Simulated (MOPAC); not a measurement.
MOPAC input (AM1):

```
AM1 PRECISE GNORM=0.05 LET XYZ GEO-OK AUX(PRECISION=9) THREADS=1
Be2

Be   -0.00000000 1   -0.00000000 1   -1.30998900 1
Be    0.00000000 1    0.00000000 1    1.30998900 1
```

Output:

```
 *******************************************************************************
 **                                                                           **
 **                              MOPAC v23.2.5                                **
 **                                                                           **
 *******************************************************************************
 ** MOPAC's Digital Object Identifier: https://doi.org/10.5281/zenodo.6511958 **
 **                                                                           **
 ** Please cite the open-source release paper for use of this MOPAC version:  **
 ** J. E. Moussa and J. J. P. Stewart (2026)                                  **
 ** MOPAC: An open-source semiempirical molecular orbital program             **
 ** J. Open Source Softw., 11(119), 8025, https://doi.org/10.21105/joss.08025 **
 *******************************************************************************

                              AM1 CALCULATION RESULTS

 *******************************************************************************
 *  AM1        - The AM1 Hamiltonian to be used
 *  GEO-OK     - OVERRIDE INTERATOMIC DISTANCE AND OTHER SAFETY CHECKS
 *  LET        - OVERRIDE SOME SAFETY CHECKS
 *  PRECISE    - TIGHTER CRITERIA TO BE USED
 *  XYZ        - CARTESIAN COORDINATE SYSTEM TO BE USED
 *  GNORM      - EXIT WHEN GRADIENT NORM DROPS BELOW 0.050
 *  AUX        - OUTPUT AUXILIARY INFORMATION
 *******************************************************************************
AM1 PRECISE GNORM=0.05 LET XYZ GEO-OK AUX(PRECISION=9) THREADS=1
 Be2

   ATOM   CHEMICAL          X               Y               Z
  NUMBER   SYMBOL      (ANGSTROMS)     (ANGSTROMS)     (ANGSTROMS)

     1      Be         -0.00000000  *  -0.00000000  *  -1.30998900  *
     2      Be          0.00000000  *   0.00000000  *   1.30998900  *

          CARTESIAN COORDINATES

    NO.       ATOM           X           Y           Z

     1        Be         -0.0000     -0.0000     -1.3100
     2        Be          0.0000      0.0000      1.3100

 Be: (AM1): J. J. P. STEWART, J. MOL. MOD., 10, 155-164 (2004)

           Empirical Formula: Be2  =     2 atoms

      MOLECULAR POINT GROUP   :   D*h

      RHF CALCULATION, NO. OF DOUBLY OCCUPIED LEVELS = 2

          Geometry optimization using EF

          DIAGONAL MATRIX USED AS START HESSIAN

 CYCLE:     1  GRAD.:     6.979 HEAT:  146.6958
 CYCLE:     2  GRAD.:     5.021 HEAT:  146.4866
 CYCLE:     3  GRAD.:     0.777 HEAT:  146.2347
 CYCLE:     4  GRAD.:     0.109 HEAT:  146.2274
 CYCLE:     5  GRAD.:     0.006 HEAT:  146.2273

     GRADIENT =  0.00592 IS LESS THAN CUTOFF =  0.05000

 -------------------------------------------------------------------------------
 AM1 PRECISE GNORM=0.05 LET XYZ GEO-OK AUX(PRECISION=9) THREADS=1
 Be2

     GEOMETRY OPTIMISED USING EIGENVECTOR FOLLOWING (EF).
     SCF FIELD WAS ACHIEVED

                              AM1 CALCULATION
                                                       MOPAC v23.2.5 Linux

          FINAL HEAT OF FORMATION =        146.22726 KCAL/MOL =     611.81486 KJ/MOL

          COSMO AREA              =         97.49 SQUARE ANGSTROMS
          COSMO VOLUME            =         81.94 CUBIC ANGSTROMS

          GRADIENT NORM           =          0.00592          =       0.00418 PER ATOM
          IONIZATION POTENTIAL    =          7.560312 EV
          HOMO LUMO ENERGIES (EV) =         -7.560  0.453
          NO. OF FILLED LEVELS    =          2
          MOLECULAR WEIGHT        =         18.0244         POINT GROUP:  D*h

          MOLECULAR DIMENSIONS (Angstroms)

            Atom       Atom       Distance
           Be     2   Be     1     2.82276
           Be     2   Be     1     0.00000
           Be     1   Be     2     0.00000

          SCF CALCULATIONS        =          6

   ATOM   CHEMICAL          X               Y               Z
  NUMBER   SYMBOL      (ANGSTROMS)     (ANGSTROMS)     (ANGSTROMS)

     1      Be          0.00000000  *   0.00000000  *  -1.41137803  *
     2      Be         -0.00000000  *   0.00000000  *   1.41137803  *

                             CARTESIAN COORDINATES

   1   Be        0.000000000     0.000000000    -1.411378026
   2   Be       -0.000000000     0.000000000     1.411378026

           Empirical Formula: Be2  =     2 atoms

      MOLECULAR POINT GROUP   :   D*h

                  EIGENVALUES
 -12.13958  -7.56031   0.45252   1.59203   1.59203   2.94135   2.94135   3.00113

              NET ATOMIC CHARGES AND DIPOLE CONTRIBUTIONS

  ATOM NO.   TYPE          CHARGE      No. of ELECS.   s-Pop       p-Pop
    1         Be          -0.000000        2.0000     1.90111     0.09889
    2         Be           0.000000        2.0000     1.90111     0.09889
 DIPOLE           X         Y         Z       TOTAL
 POINT-CHG.    -0.000     0.000     0.000     0.000
 HYBRID         0.000     0.000     0.000     0.000
 SUM            0.000     0.000     0.000     0.000

          ATOMIC ORBITAL ELECTRON POPULATIONS

     Atom    s        px        py        pz
    1 Be   1.90111   0.00000   0.00000   0.09889
    2 Be   1.90111   0.00000   0.00000   0.09889

 **********************
 *                    *
 * JOB ENDED NORMALLY *
 *                    *
 **********************

 == MOPAC DONE ==
```

The geometry given is a B3LYP-D3(BJ)/def2-TZVP minimum.
